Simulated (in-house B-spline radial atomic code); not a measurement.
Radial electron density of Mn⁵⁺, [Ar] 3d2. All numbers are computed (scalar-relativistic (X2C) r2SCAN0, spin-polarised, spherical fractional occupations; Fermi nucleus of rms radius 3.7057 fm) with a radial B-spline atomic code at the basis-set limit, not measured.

Caution: exact exchange at fractional occupations of open shells leaves self-interaction of up to several eV.

Columns: r (bohr), 4πr²n(r) (electrons per bohr), bar.

```
 0.00231   0.8055 #
 0.00275    1.096 #
 0.00328    1.489 ##
 0.00391    2.014 ###
 0.00467    2.716 ####
 0.00557    3.631 #####
 0.00664    4.812 ######
 0.00792    6.321 ########
 0.00945    8.212 ###########
  0.0113    10.55 ##############
  0.0135    13.32 ##################
   0.016    16.32 ######################
  0.0191    19.71 ##########################
  0.0228    23.13 ###############################
  0.0272    26.26 ###################################
  0.0325     28.7 ######################################
  0.0388       30 ########################################
  0.0462    29.92 #######################################
  0.0552    28.48 ######################################
  0.0658    26.23 ###################################
  0.0785    24.09 ################################
  0.0936    23.23 ###############################
   0.112    24.48 ################################
   0.133    27.56 ####################################
   0.159    31.31 #########################################
    0.19    33.35 ############################################
   0.226    31.82 ##########################################
    0.27    26.42 ###################################
   0.322    19.17 #########################
   0.384     13.2 #################
   0.458    10.81 ##############
   0.546    11.78 ################
   0.652    13.58 ##################
   0.778    13.54 ##################
   0.928    10.96 ##############
    1.11    7.011 #########
    1.32    3.602 #####
    1.57    1.449 ##
    1.88   0.4286 #
    2.24   0.0996 
    2.67  0.01734 
    3.19 0.002119
```

On this grid the curve has 3 maxima, near 0.0388, 0.19, 0.652 bohr.

The 3p down radial function P(r) = rR(r), positive near the nucleus:

```tsv
r (bohr)	P
0.00275	0.001601
0.00391	0.003079
0.00557	0.005941
0.00792	0.01138
0.0113	0.02175
0.016	0.04045
0.0228	0.07441
0.0325	0.1325
0.0462	0.2239
0.0658	0.3536
0.0936	0.5028
0.133	0.6094
0.19	0.5555
0.27	0.2213
0.384	-0.3786
0.546	-0.9769
0.778	-1.172
1.11	-0.8487
1.57	-0.3711
2.24	-0.08146
3.19	-0.007239
```

Run time: the run behind this took 0.29 s of wall time on one thread (processor not recorded).
